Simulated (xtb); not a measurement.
xtb input (GFN2-xTB):

```bash
xtb mol.xyz --gfn 2 --ohess tight --chrg -1 --uhf 0
```
mol.xyz:
```
3

S     -1.43610871     0.25995784     0.40891010
S      0.37731519     0.31224808    -0.55443567
H      1.01397428    -0.61444504     0.20974563
```

Output:

```
           -------------------------------------------------
          |                Calculation Setup                |
           -------------------------------------------------

           -------------------------------------------------
          |                 G F N 2 - x T B                 |
           -------------------------------------------------

        Reference                      10.1021/acs.jctc.8b01176
      * Hamiltonian:
        H0-scaling (s, p, d)           1.850000    2.230000    2.230000
        zeta-weighting                 0.500000
      * Dispersion:
        s8                             2.700000
        a1                             0.520000
        a2                             5.000000
        s9                             5.000000
      * Repulsion:
        kExp                           1.500000    1.000000
        rExp                           1.000000
      * Coulomb:
        alpha                          2.000000
        third order                    shell-resolved
        anisotropic                    true
        a3                             3.000000
        a5                             4.000000
        cn-shift                       1.200000
        cn-exp                         4.000000
        max-rad                        5.000000

          ...................................................
          :                      SETUP                      :
          :.................................................:
          :  # basis functions                  21          :
          :  # atomic orbitals                  19          :
          :  # shells                            7          :
          :  # electrons                        14          :
          :  max. iterations                   250          :
          :  Hamiltonian                  GFN2-xTB          :
          :  restarted?                      false          :
          :  GBSA solvation                  false          :
          :  PC potential                    false          :
          :  electronic temp.          300.0000000     K    :
          :  accuracy                    1.0000000          :
          :  -> integral cutoff          0.2500000E+02      :
          :  -> integral neglect         0.1000000E-07      :
          :  -> SCF convergence          0.1000000E-05 Eh   :
          :  -> wf. convergence          0.1000000E-03 e    :
          :  Broyden damping             0.4000000          :
          :  net charge                         -1          :
          :  unpaired electrons                  0          :
          ...................................................

 iter      E             dE          RMSdq      gap      omega  full diag
   1     -7.2344276 -0.723443E+01  0.109E+01    3.12       0.0  T
   2     -7.2461288 -0.117012E-01  0.522E+00    2.63       1.0  T
   3     -7.2475213 -0.139257E-02  0.110E+00    2.33       1.0  T
   4     -7.2475533 -0.319582E-04  0.392E-01    2.30       1.0  T
   5     -7.2475571 -0.376570E-05  0.817E-02    2.29       1.0  T
   6     -7.2475576 -0.489812E-06  0.296E-02    2.30       2.0  T
[...]
 q only:        1.866      -0.706      -0.100
   full:        1.987      -0.810      -0.039       5.455
molecular quadrupole (traceless):
                xx          xy          yy          xz          yz          zz
 q only:       -4.593       0.912       2.757       2.712      -0.142       1.837
  q+dip:       -6.861       0.632       4.550       5.048      -0.026       2.311
   full:       -5.956       0.293       3.935       4.407      -0.514       2.021

           -------------------------------------------------
          |                Geometry Summary                 |
           -------------------------------------------------

      molecular mass/u    :       65.1375156
   center of mass at/Å    :       -0.5166184       0.2718184      -0.0624535
  moments of inertia/u·Å² :        0.1702032E+01   0.6798942E+02   0.6969145E+02
rotational constants/cm⁻¹ :        0.9904415E+01   0.2479449E+00   0.2418895E+00

 * 2 selected distances

     #   Z          #   Z                                           value/Å
     1  16 S        2  16 S                                       2.0342925 (max)
     2  16 S        3   1 H                                       1.3495824 (min)

 * 2 distinct bonds (by element types)

   Z      Z             #   av. dist./Å        max./Å        min./Å
   1 H   16 S           1     1.3495824     1.3495824     1.3495824
  16 S   16 S           1     2.0342925     2.0342925     2.0342925

           -------------------------------------------------
          |               Frequency Printout                |
           -------------------------------------------------
 projected vibrational frequencies (cm⁻¹)
eigval :       -0.00    -0.00    -0.00    -0.00     0.00     0.00
eigval :      504.55   750.73  2189.07
 reduced masses (amu)
   1:  9.08   2: 30.75   3: 31.99   4: 31.78   5: 31.51   6: 23.79   7: 31.96   8:  2.52
   9:  2.03
 IR intensities (km·mol⁻¹)
   1: 20.33   2:  7.04   3:  9.60   4: 19.17   5: 11.89   6: 13.96   7:  1.18   8: 10.59
   9:283.57
 Raman intensities (Ä⁴*amu⁻¹)
   1:  0.00   2:  0.00   3:  0.00   4:  0.00   5:  0.00   6:  0.00   7:  0.00   8:  0.00
   9:  0.00
 output can be read by thermo (or use thermo option).
 writing <g98.out> molden fake output.
 recommended (thermochemical) frequency scaling factor: 1.0
           -------------------------------------------------
          |             Thermodynamic Functions             |
           -------------------------------------------------

cs  symmetry found (for desy threshold:  0.10E+00) used in thermo

          ...................................................
          :                      SETUP                      :
          :.................................................:
          :  # frequencies                           3      :
          :  # imaginary freq.                       0      :
          :  linear?                             false      :
          :  only rotor calc.                    false      :
          :  symmetry                               cs      :
          :  rotational number                       1      :
          :  scaling factor                  1.0000000      :
          :  rotor cutoff                   50.0000000 cm⁻¹ :
          :  imag. cutoff                  -20.0000000 cm⁻¹ :
          :.................................................:

    mode    ω/cm⁻¹     T·S(HO)/kcal·mol⁻¹    T·S(FR)/kcal·mol⁻¹   T·S(vib)
   ------------------------------------------------------------------------
   ------------------------------------------------------------------------
Note: The following floating-point exceptions are signalling: IEEE_DENORMAL
normal termination of xtb

   temp. (K)  partition function   enthalpy   heat capacity  entropy
                                   cal/mol     cal/K/mol   cal/K/mol   J/K/mol
 298.15  VIB   1.13                  197.598      1.981      0.899
         ROT  0.686E+04              888.752      2.981     20.535
         INT  0.773E+04             1086.350      4.962     21.434
         TR   0.509E+27             1481.254      4.968     38.423
         TOT                        2567.6041     9.9301    59.8570   250.4417

       T/K    H(0)-H(T)+PV         H(T)/Eh          T*S/Eh         G(T)/Eh
   ------------------------------------------------------------------------
    298.15    0.409174E-02    0.119385E-01    0.284400E-01   -0.165015E-01
   ------------------------------------------------------------------------

         :::::::::::::::::::::::::::::::::::::::::::::::::::::
         ::                  THERMODYNAMIC                  ::
         :::::::::::::::::::::::::::::::::::::::::::::::::::::
         :: total free energy          -7.251478986949 Eh   ::
         ::.................................................::
         :: total energy               -7.234977525537 Eh   ::
         :: zero point energy           0.007846796191 Eh   ::
         :: G(RRHO) w/o ZPVE           -0.024348257602 Eh   ::
         :: G(RRHO) contrib.           -0.016501461412 Eh   ::
         :::::::::::::::::::::::::::::::::::::::::::::::::::::

optimized geometry written to: xtbopt.xyz

           -------------------------------------------------
          | TOTAL ENERGY               -7.234977525537 Eh   |
          | TOTAL ENTHALPY             -7.223038991718 Eh   |
          | TOTAL FREE ENERGY          -7.251478986949 Eh   |
          | GRADIENT NORM               0.000028210004 Eh/α |
          | HOMO-LUMO GAP               2.433476903762 eV   |
           -------------------------------------------------

------------------------------------------------------------------------
------------------------------------------------------------------------
 total:
 SCF:
 ANC optimizer:
 analytical hessian:
```

It need not be the lowest isomer of its formula. Whether it binds its extra electron was not tested at this geometry.
